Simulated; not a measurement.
# Cost against result

Saddle point of CH8NOSi, doublet (SiNH₅ ([NH2][SiH3]) + CH₃O ([CH3][O]) → SiNH₄ ([NH][SiH3]) + CH₄O ([CH3][OH]); bonds formed: H1–O4; bonds broken: H1–N2), PBE0-D4/def2-TZVP structure:

```
atom    x (Å)    y (Å)    z (Å)
  H1  -1.2157   0.2200   0.2650
  N2  -0.6482  -0.0736   1.3346
 Si3   1.0905  -0.2135   1.3171
  O4  -1.5375   0.0149  -0.8287
  C5  -0.5345   0.3600  -1.7240
  H6  -1.1174  -0.9176   1.6573
  H7   1.6666   1.1007   0.9451
  H8   1.5297  -0.5992   2.6856
  H9   1.5875  -1.2424   0.3577
 H10  -0.0655   1.3255  -1.4928
 H11   0.2452  -0.4123  -1.8028
 H12  -1.0006   0.4373  -2.7143
```

Barriers are electronic and count from the start structure reached by relaxing down the imaginary mode. Spin–orbit coupling is left out.

Program: an electronic-structure code. Basis: as named in each row. Cores are frozen in the correlated methods; orbitals are unrestricted. B3LYP uses VWN-RPA correlation. Extrapolation: Hartree–Fock as exp(−7.88 √X), correlation as X^−2.97.

Times are rough, for one single point on 8 threads of a shared host (AMD EPYC 9R45).

The estimate by CCSD(T) at an estimated basis limit (MP2 extrapolated from triple and quadruple zeta, plus CCSD(T) − MP2 in triple zeta) is 62.2 kJ/mol.

```json
{"method": "HF", "basis": "STO-3G", "time (s)": "under 1", "barrier (kJ/mol)": "150.1", "method less estimate": "87.9"}
{"method": "PBE-D4", "basis": "STO-3G", "time (s)": "under 1", "barrier (kJ/mol)": "-54.0", "method less estimate": "-116.2"}
{"method": "SPW92", "basis": "def2-SVP", "time (s)": "under 1", "barrier (kJ/mol)": "-21.0", "method less estimate": "-83.2"}
{"method": "B3LYP-D4", "basis": "6-31G", "time (s)": "under 1", "barrier (kJ/mol)": "46.5", "method less estimate": "-15.7"}
{"method": "PBE-D4", "basis": "def2-SVP", "time (s)": "under 1", "barrier (kJ/mol)": "7.2", "method less estimate": "-55.0"}
{"method": "PBE0-D4", "basis": "def2-SVP", "time (s)": "under 1", "barrier (kJ/mol)": "43.6", "method less estimate": "-18.6"}
{"method": "SPW92", "basis": "def2-TZVPP", "time (s)": "under 1", "barrier (kJ/mol)": "-14.6", "method less estimate": "-76.9"}
{"method": "PBE-D4", "basis": "def2-TZVPP", "time (s)": "1", "barrier (kJ/mol)": "13.4", "method less estimate": "-48.8"}
{"method": "BLYP-D4", "basis": "def2-TZVPP", "time (s)": "1", "barrier (kJ/mol)": "19.4", "method less estimate": "-42.8"}
{"method": "B3LYP-D4", "basis": "def2-TZVPP", "time (s)": "1", "barrier (kJ/mol)": "43.9", "method less estimate": "-18.3"}
{"method": "wB97M-V", "basis": "def2-SVP", "time (s)": "2", "barrier (kJ/mol)": "61.8", "method less estimate": "-0.4"}
{"method": "PBE0-D4", "basis": "def2-TZVPP", "time (s)": "2", "barrier (kJ/mol)": "46.9", "method less estimate": "-15.3"}
{"method": "CAM-B3LYP-D4", "basis": "def2-TZVPP", "time (s)": "2", "barrier (kJ/mol)": "58.7", "method less estimate": "-3.5"}
{"method": "r2SCAN-D4", "basis": "def2-TZVPP", "time (s)": "2", "barrier (kJ/mol)": "29.2", "method less estimate": "-33.0"}
{"method": "BHLYP-D4", "basis": "def2-TZVPP", "time (s)": "2", "barrier (kJ/mol)": "84.9", "method less estimate": "22.7"}
{"method": "r2SCAN0-D4", "basis": "def2-TZVPP", "time (s)": "2", "barrier (kJ/mol)": "58.0", "method less estimate": "-4.2"}
{"method": "RPA on PBE", "basis": "def2-TZVPP", "time (s)": "2", "barrier (kJ/mol)": "40.3", "method less estimate": "-21.9"}
{"method": "PBE-QIDH", "basis": "def2-TZVPP", "time (s)": "3", "barrier (kJ/mol)": "66.7", "method less estimate": "4.5"}
{"method": "B97M-V", "basis": "def2-TZVPP", "time (s)": "3", "barrier (kJ/mol)": "48.1", "method less estimate": "-14.1"}
{"method": "B2PLYP", "basis": "def2-TZVPP", "time (s)": "3", "barrier (kJ/mol)": "53.5", "method less estimate": "-8.7"}
{"method": "wB97X-V", "basis": "def2-TZVPP", "time (s)": "3", "barrier (kJ/mol)": "66.0", "method less estimate": "3.8"}
{"method": "CCSD(T)", "basis": "def2-SVP", "time (s)": "4", "barrier (kJ/mol)": "72.3", "method less estimate": "10.1"}
{"method": "wB97M-V", "basis": "def2-TZVPP", "time (s)": "4", "barrier (kJ/mol)": "65.9", "method less estimate": "3.6"}
{"method": "MP2", "basis": "def2-QZVPP", "time (s)": "20", "barrier (kJ/mol)": "59.5", "method less estimate": "-2.7"}
{"method": "CCSD(T)", "basis": "def2-TZVPP", "time (s)": "92", "barrier (kJ/mol)": "63.8", "method less estimate": "1.6"}
```

All methods are single points on the PBE0-D4 structures; a negative value means that the method puts the saddle structure below the start.

T1 diagnostic: at most 0.028. ⟨S²⟩ of the unrestricted Hartree–Fock references: 0.76 to 0.79 (a pure state has 0.75).

Radical steps of this kind take place in plasma deposition and etching.

Labels in which every atom is bracketed show which atoms are joined, not bond orders.
